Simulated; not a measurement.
H₃B₃Cl₂N₃, charge +1, singlet, geometry from GFN2-xTB (a state made from the parent by changing its charge).

The program was given this input:
Input:
```yaml
crystal:
  periodic: [false, false, false]
  atoms:
    - {symbol: Cl, position_ang: [-2.73072671, 0.82234927, 0.34660235]}
    - {symbol: B, position_ang: [-1.27096731, 0.05406610, 0.02701600]}
    - {symbol: N, position_ang: [-1.29475643, -1.33089952, -0.53880789]}
    - {symbol: B, position_ang: [-0.05552587, -1.78948111, -0.73099154]}
    - {symbol: N, position_ang: [1.21020199, -1.39411078, -0.57434133]}
    - {symbol: B, position_ang: [1.27233114, -0.01011264, -0.00906130]}
    - {symbol: Cl, position_ang: [2.77744721, 0.68335351, 0.26846757]}
    - {symbol: N, position_ang: [0.01900471, 0.61248138, 0.25019471]}
    - {symbol: H, position_ang: [-2.19207396, -1.76248352, -0.71168277]}
    - {symbol: H, position_ang: [2.07935311, -1.87027065, -0.77227399]}
    - {symbol: H, position_ang: [0.04813061, 1.55114757, 0.63363382]}
basis:
  gaussian:
    orbitals: STO-3G
total_charge: 1
magnetization: {spin_polarized: false}
correlation: {method: ccsd_t}
```

Q: Estimate the total energy that the program with CCSD(T)/STO-3G returns for this input.

A: -1145.7355 Eh

Q: What number of basis functions does CCSD(T)/STO-3G give?

A: 51

Q: Predict the coupled-cluster correlation energy (without the perturbative part) from CCSD(T)/STO-3G.

A: -0.3336 Eh

Q: Predict the T1 diagnostic from CCSD(T)/STO-3G.

A: 0.019
